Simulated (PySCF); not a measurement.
Aza analogues, biphenyl 2N. Gas-phase values, no solvent. One relaxed conformer stands for each flexible species; it need not be the lowest. Strings in code marks are SMILES.

The numbers are results of PBE-D3(BJ)/def2-TZVP // B3LYP-D3(BJ)/def2-SVP run with PySCF, not measurements. 

```json
[
 {"species": "`c1ccc(-c2ccccc2)cc1` (C–C–C–C torsion 37°)", "S1 oscillator strength": "?", "HOMO (eV)": "-5.69"},
 {"species": "`c1ccc(-c2ccncc2)nc1` (N–C–C–C torsion 1°)", "S1 oscillator strength": "?", "HOMO (eV)": "?"},
 {"species": "`c1cc(-c2ccncc2)ccn1` (C–C–C–C torsion 34°)", "S1 oscillator strength": "0.002", "HOMO (eV)": "-6.05"},
 {"species": "`c1cncc(-c2cccnc2)c1` (C–C–C–C torsion 37°)", "S1 oscillator strength": "0.001", "HOMO (eV)": "-5.85"},
 {"species": "`c1cccc(c1)-c1cncnc1` (C–C–C–C torsion 37°)", "S1 oscillator strength": "0.013", "HOMO (eV)": "-5.78"},
 {"species": "`c1ccc(-c2ncccn2)cc1` (C–C–C–N torsion 180°)", "S1 oscillator strength": "0.000", "HOMO (eV)": "-5.69"}
]
```

Q: Some entries are withheld; supply them.

A: 
- `c1ccc(-c2ccccc2)cc1` (C–C–C–C torsion 37°), S1 oscillator strength: 0.000
- `c1ccc(-c2ccncc2)nc1` (N–C–C–C torsion 1°), S1 oscillator strength: 0.001
- `c1ccc(-c2ccncc2)nc1` (N–C–C–C torsion 1°), HOMO (eV): -5.81
